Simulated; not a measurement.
Two isomers of CH6FGeNS: A = `C[S][GeH]([NH2])[F]`, B = `[CH3][Ge]([NH2])([F])[SH]`.

Gas-phase electronic energies from the program, PBE0-D4/def2-TZVP geometries. CCSD(T)/CBS adds triple-zeta CCSD(T) − MP2 to the extrapolated MP2 energy (def2 sets, frozen cores). Functionals use def2-TZVPP. B3LYP here is the variant with VWN-RPA as its local correlation; programs differ in this. For Ge outer-core shells are correlated without core-valence functions, which leaves a few kJ/mol of doubt a bond. Scalar relativity is left out up to krypton. Each species was taken in one conformer, which may not be the lowest.

Question: Which is lower in electronic energy at CCSD(T)/CBS, and by how much? (Estimate.)

Answer: The calculation gave: B, by 13.5 kcal/mol.

Question: Give E(B) − E(A) in kcal/mol with ωB97M-V, PBE-D4, PBE0-D4, B3LYP-D4, HF/def2-TZVPP, B3LYP, CCSD(T)/def2-TZVPP. (An estimate is asked.)

Answer: the program gave: ωB97M-V -13.0, PBE-D4 -11.8, PBE0-D4 -12.4, B3LYP-D4 -12.3, HF/def2-TZVPP -12.9, B3LYP -12.4, CCSD(T)/def2-TZVPP -14.0. None reverses the order clearly.

Largest T1 diagnostic: 0.011.

In def2-TZVPP, CCSD(T) changes the Hartree–Fock value by −1.2 kcal/mol (the triples alone add +0.2 kcal/mol) and MP2 changes it by −1.4 kcal/mol.

Wall times of runs on species here (11 atoms): CCSD(T)/def2-TZVPP single point (2 runs), 3.5 to 3.6 s each; PBE0-D4/def2-TZVP relaxation (2 runs), 18 to 27 s each. They ran on one NVIDIA H100 GPU, with 2 threads of AMD EPYC 7R13. The hosts and some GPUs were shared, and the program was a development build.
